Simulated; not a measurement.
Method: the program with PBE0-D3(BJ)/def2-SVP // PBE-D3(BJ)/def2-SVP.

Input:
```yaml
crystal:
  periodic: [false, false, false]
  atoms:
    - { symbol: Si, position_ang: [2.207508, -0.093948, 1.560256] }
    - { symbol: Si, position_ang: [0.101617, 2.225576, 1.519635] }
    - { symbol: Si, position_ang: [-2.221982, 0.097603, 1.534259] }
    - { symbol: Si, position_ang: [-0.099701, -2.220455, 1.579166] }
    - { symbol: Si, position_ang: [2.17861, -0.161473, -1.585088] }
    - { symbol: Si, position_ang: [0.075518, 2.180684, -1.626536] }
    - { symbol: Si, position_ang: [-2.245506, 0.060181, -1.612616] }
    - { symbol: Si, position_ang: [-0.155288, -2.27151, -1.55948] }
    - { symbol: O, position_ang: [1.255551, 1.170747, 2.053855] }
    - { symbol: O, position_ang: [1.403591, -1.529812, 1.698097] }
    - { symbol: O, position_ang: [2.636564, 0.155367, -0.021208] }
    - { symbol: O, position_ang: [-1.39877, 1.533978, 1.649283] }
    - { symbol: O, position_ang: [0.362939, 2.633044, -0.064348] }
    - { symbol: O, position_ang: [-1.228694, -1.113541, 2.080526] }
    - { symbol: O, position_ang: [-2.667444, -0.178656, -0.028814] }
    - { symbol: O, position_ang: [-0.428921, -2.670223, 0.026278] }
    - { symbol: O, position_ang: [1.229399, 1.093221, -2.110443] }
    - { symbol: O, position_ang: [1.349555, -1.584322, -1.659584] }
    - { symbol: O, position_ang: [-1.416952, 1.4794, -1.775438] }
    - { symbol: O, position_ang: [-1.304475, -1.215304, -2.095356] }
    - { symbol: O, position_ang: [3.53315, -0.211806, 2.53491] }
    - { symbol: H, position_ang: [3.95451, 0.638925, 2.744926] }
    - { symbol: O, position_ang: [0.227911, 3.559519, 2.48194] }
    - { symbol: H, position_ang: [-0.275698, 4.330282, 2.168934] }
    - { symbol: O, position_ang: [-3.61942, 0.152006, 2.40798] }
    - { symbol: H, position_ang: [-3.496942, 0.214313, 3.370356] }
    - { symbol: O, position_ang: [-0.154156, -3.589261, 2.497623] }
    - { symbol: H, position_ang: [0.360519, -3.537089, 3.320885] }
    - { symbol: O, position_ang: [3.496307, -0.343934, -2.559592] }
    - { symbol: H, position_ang: [4.09003, 0.425123, -2.591666] }
    - { symbol: O, position_ang: [0.14677, 3.56121, -2.526297] }
    - { symbol: H, position_ang: [-0.245465, 3.482733, -3.412697] }
    - { symbol: O, position_ang: [-3.576521, 0.203953, -2.573019] }
    - { symbol: H, position_ang: [-4.16583, -0.569477, -2.571496] }
    - { symbol: O, position_ang: [-0.272446, -3.59955, -2.527498] }
    - { symbol: H, position_ang: [0.363861, -4.307105, -2.327732] }
basis:
  gaussian: { orbitals: def2-svp }
hamiltonian:
  xc: pbe0
  dispersion: d3bj
output:
  orbitals: { seedname: orb }
  forces: true
scf:
  lower_state_search: light
magnetization:
  spin_polarized: false
```

Output:

```
Functional definition: PBE0
4288 factors; integrals over basis functions are off by at most 1.1e-3 eV
mean field evaluation 1: about -103959.5968 eV, gradient 1.8e2 eV
mean field evaluation 2: about -103914.1174 eV, gradient 2.4e2 eV
mean field evaluation 4: about -104014.0942 eV, gradient 7.6e0 eV
mean field evaluation 8: about -104014.4889 eV, gradient 2.7e-1 eV
mean field evaluation 16: about -104014.4893 eV, gradient 1.2e-4 eV
mean field -104014.48925681 eV, -3822.4619766348 hartree, gradient 2.7e-5 eV, S^2 0.000000; 0 other end points of the search recorded, 0 dependent functions left out
reference -104014.48930774 eV, -3822.4619785062 hartree; 140, 140 occupied and 324, 324 virtual orbitals, 4288 factors
Total energy: -104016.17885445 eV, -3822.5240682027 hartree
Atom 0 at     2.207508    -0.093948     1.560256 Å, force     0.097920    -0.062316     0.082775 eV/Å
Atom 1 at     0.101617     2.225576     1.519635 Å, force     0.036968     0.081735     0.106913 eV/Å
Atom 2 at    -2.221982     0.097603     1.534259 Å, force    -0.141378     0.001794     0.021227 eV/Å
Atom 3 at    -0.099701    -2.220455     1.579166 Å, force    -0.036445    -0.138187     0.029756 eV/Å
Atom 4 at     2.178610    -0.161473    -1.585088 Å, force     0.083907    -0.066217    -0.094569 eV/Å
Atom 5 at     0.075518     2.180684    -1.626536 Å, force     0.017484     0.131868    -0.038103 eV/Å
Atom 6 at    -2.245506     0.060181    -1.612616 Å, force    -0.087932     0.048438    -0.100174 eV/Å
Atom 7 at    -0.155288    -2.271510    -1.559480 Å, force    -0.059596    -0.084551    -0.107937 eV/Å
Atom 8 at     1.255551     1.170747     2.053855 Å, force    -0.083840    -0.141919    -0.422516 eV/Å
Atom 9 at     1.403591    -1.529812     1.698097 Å, force    -0.313618     0.282475    -0.139531 eV/Å
Atom 10 at     2.636564     0.155367    -0.021208 Å, force    -0.371863    -0.172956     0.002674 eV/Å
Atom 11 at    -1.398770     1.533978     1.649283 Å, force     0.271146    -0.290436    -0.129461 eV/Å
Atom 12 at     0.362939     2.633044    -0.064348 Å, force    -0.197772    -0.381345     0.050296 eV/Å
Atom 13 at    -1.228694    -1.113541     2.080526 Å, force     0.084675     0.087942    -0.396901 eV/Å
Atom 14 at    -2.667444    -0.178656    -0.028814 Å, force     0.387424     0.168053    -0.033319 eV/Å
Atom 15 at    -0.428921    -2.670223     0.026278 Å, force     0.225414     0.378102    -0.034039 eV/Å
Atom 16 at     1.229399     1.093221    -2.110443 Å, force    -0.100880    -0.093074     0.397510 eV/Å
Atom 17 at     1.349555    -1.584322    -1.659584 Å, force    -0.287481     0.283782     0.130879 eV/Å
Atom 18 at    -1.416952     1.479400    -1.775438 Å, force     0.310020    -0.259532     0.168140 eV/Å
Atom 19 at    -1.304475    -1.215304    -2.095356 Å, force     0.093913     0.143743     0.418549 eV/Å
Atom 20 at     3.533150    -0.211806     2.534910 Å, force    -0.223880     0.559743    -0.232213 eV/Å
Atom 21 at     3.954510     0.638925     2.744926 Å, force    -0.214387    -0.475025    -0.100259 eV/Å
Atom 22 at     0.227911     3.559519     2.481940 Å, force    -0.355367    -0.018145    -0.537717 eV/Å
Atom 23 at    -0.275698     4.330282     2.168934 Å, force     0.281917    -0.407252     0.189057 eV/Å
Atom 24 at    -3.619420     0.152006     2.407980 Å, force     0.589540     0.018978     0.270398 eV/Å
Atom 25 at    -3.496942     0.214313     3.370356 Å, force    -0.089896    -0.034740    -0.523190 eV/Å
Atom 26 at    -0.154156    -3.589261     2.497623 Å, force     0.327665     0.532828     0.168409 eV/Å
Atom 27 at     0.360519    -3.537089     3.320885 Å, force    -0.285471    -0.050174    -0.443222 eV/Å
Atom 28 at     3.496307    -0.343934    -2.559592 Å, force    -0.119211     0.537563     0.340861 eV/Å
Atom 29 at     4.090030     0.425123    -2.591666 Å, force    -0.310543    -0.430554     0.001085 eV/Å
Atom 30 at     0.146770     3.561210    -2.526297 Å, force    -0.257486    -0.549624    -0.210716 eV/Å
Atom 31 at    -0.245465     3.482733    -3.412697 Å, force     0.217621     0.063653     0.478380 eV/Å
Atom 32 at    -3.576521     0.203953    -2.573019 Å, force     0.129057    -0.520587     0.353580 eV/Å
Atom 33 at    -4.165830    -0.569477    -2.571496 Å, force     0.305177     0.429759    -0.017077 eV/Å
Atom 34 at    -0.272446    -3.599550    -2.527498 Å, force     0.433136     0.054783     0.478132 eV/Å
Atom 35 at     0.363861    -4.307105    -2.327732 Å, force    -0.355939     0.371396    -0.127679 eV/Å
Dipole moment:     0.241504     0.284707     0.288580 e Å
```

Cost: about 90 core-minutes (a rough figure) for three runs together: this one and single points on the cation and the anion at the same geometry.
